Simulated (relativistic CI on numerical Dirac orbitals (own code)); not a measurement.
**Inner-shell lines of Rn LIX**

Computed by Dirac-Coulomb-Breit CI, KLI orbitals optimised for each configuration, model QED (radiative potential, 1s self-energy scaled to tabulated hydrogen-like ionisation energies), unscaled Slater integrals (own radial code, finite nucleus).

Configurations in the expansion (outside the closed core 1s2 2s2 3s2 3p6 3d10): 2p⁶, 2p⁵4s, 2p⁵4d. Levels of other configurations are missing.

The table holds the strongest lines. The upper levels have an inner-shell vacancy. Auger decay, open to those above the ionisation limit, is not computed, and radiative decays to configurations outside the model are missing too. Absolute energies can be off by a few tenths of a per cent, so close lines can change order. LS names give the leading component, which can be well under half, for lower levels too. Brackets number the levels in order of energy.

```csv
λ (Å),Upper,Lower,A (s⁻¹),gA (s⁻¹)
0.873046,2p⁵4s ¹P°1 [3],2p⁶ ¹S0 [1],8.31e+13,2.49e+14
0.84105,2p⁵4d ³P°1 [6],2p⁶ ¹S0 [1],6.09e+13,1.83e+14
0.837568,2p⁵4d ¹P°1 [11],2p⁶ ¹S0 [1],1.26e+15,3.78e+15
0.732076,2p⁵4s ³P°1 [13],2p⁶ ¹S0 [1],2.53e+13,7.59e+13
0.70909,2p⁵4d ³D°1 [15],2p⁶ ¹S0 [1],8.45e+14,2.54e+15
```

The calculation behind this needed 0.25 s (wall time) on one thread (processor not recorded).
